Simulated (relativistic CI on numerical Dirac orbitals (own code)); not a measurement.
# Ac XXVI: q coefficients and field-shift factors

Computed by Dirac-Coulomb-Breit CI, orbitals from a KLI potential per configuration, derivatives by finite differences, unscaled Slater integrals, QED left out (own radial code, finite nucleus).

Configurations in the expansion (outside the closed core [Kr] 4d10): 4f14.5s2.5p2, 4f14.5s.5p3, 4f14.5s2.5p.5d, 4f14.5p4, 4f14.5s2.5d2, 4f14.5s.5p2.5d, 4f14.5s2.5p.5f, 4f12.5s2.5p4. Levels of other configurations are missing.

With x = (α/α₀)² − 1 an excitation energy changes as ω = ω₀ + qx; K = 2q/ω₀ is the relative enhancement. Terms are leading LS components, so labels can repeat. The field-shift factor is F = δν/δ⟨r²⟩ for the transition from the lowest level.

Lowest level 4f14.5s2.5p2 3P_0.

```
               Level  ω₀ (cm⁻¹)   q (cm⁻¹)      K  F (GHz/fm²)
   4f14.5s2.5p2 3P_1     413990     600100    2.9         -240
   4f14.5s2.5p2 1D_2     434727     599900   2.76         -240
   4f14.5s2.5p2 3P_2     864821  1.202e+06   2.78         -493
   4f14.5s.5p3 3P°_2     903207     717300   1.59        -2340
   4f14.5s2.5p2 1S_0     910166  1.202e+06   2.64         -494
   4f14.5s.5p3 3D°_1     979626     713100   1.46        -2260
4f14.5s2.5p.5d 3F°_2    1189240     642800   1.08         -255
   4f14.5s.5p3 5S°_2    1267521  1.089e+06   1.72        -1720
4f14.5s2.5p.5d 3D°_1    1275853     647500   1.01         -378
4f14.5s2.5p.5d 3F°_3    1295280     909800    1.4         -975
4f14.5s2.5p.5d 3P°_2    1352836     937800   1.39        -1140
   4f14.5s.5p3 3D°_3    1369784  1.116e+06   1.63        -1760
   4f14.5s.5p3 3P°_0    1377668    1.3e+06   1.89        -2520
   4f14.5s.5p3 3P°_1    1416554  1.304e+06   1.84        -2480
   4f14.5s.5p3 1D°_2    1432210  1.267e+06   1.77        -2340
   4f14.5s.5p3 3S°_1    1439680  1.276e+06   1.77        -2480
 4f14.5s.5p2.5d 5F_1    1672408     761800  0.911        -2360
 4f14.5s.5p2.5d 3D_2    1686699     771300  0.915        -2380
4f14.5s2.5p.5d 3D°_2    1686808  1.233e+06   1.46         -586
4f14.5s2.5p.5d 3P°_1    1690883  1.254e+06   1.48         -601
4f14.5s2.5p.5d 3P°_0    1695172  1.231e+06   1.45         -507
4f14.5s2.5p.5d 3F°_3    1697050  1.224e+06   1.44         -460
4f14.5s2.5p.5d 3F°_4    1713743  1.315e+06   1.53         -431
```

At this charge energies of transitions that change n are usually good to better than 1 %, and those within a shell (Δn = 0) to a few per cent.
